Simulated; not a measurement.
Question: The mean radii <r> (bohr) of the occupied orbitals of an atom or ion are listed with their occupations. All-electron calculation, Dirac Kohn-Sham, LDA (Slater exchange, Perdew-Wang correlation), spin-unpolarised, spherical densities, finite nucleus; Fermi nuclear charge, rms radius of each element as measured or else 0.836 A^(1/3) + 0.57 fm. Program: a radial shooting solver on a logarithmic mesh with Libxc functionals.

| orbital | occ. | <r> |
|---|---|---|
| 1s1/2 | 2 | 0.01261 |
| 2s1/2 | 2 | 0.05204 |
| 2p1/2 | 2 | 0.04176 |
| 2p3/2 | 4 | 0.05268 |
| 3s1/2 | 2 | 0.1356 |
| 3p1/2 | 2 | 0.1268 |
| 3p3/2 | 4 | 0.1463 |
| 3d3/2 | 4 | 0.1256 |
| 3d5/2 | 6 | 0.1313 |
| 4s1/2 | 2 | 0.2898 |
| 4p1/2 | 2 | 0.2864 |
| 4p3/2 | 4 | 0.3218 |
| 4d3/2 | 4 | 0.3140 |
| 4d5/2 | 6 | 0.3239 |
| 4f5/2 | 5.57143 | 0.3025 |
| 4f7/2 | 7.42857 | 0.3070 |
| 5s1/2 | 1 | 0.5438 |

Name the element and its charge. Open shells, if any, are shared by 2j + 1.

Answer: Z = 97, berkelium, charge +37: Bk37+ in [Kr] 4d10 4f13 5s1. The 1s radius gives Z: for a bare nucleus <r> = (2 gamma + 1)/(2Z) with gamma = sqrt(1 - (Z/c)^2), 0.01244 bohr for Z = 97, and screening makes it slightly larger (0.01261 here). The occupations add up to 60, and the charge is Z minus that.

Run time: the calculation behind this took 0.14 s (wall time) on one thread (processor not recorded).
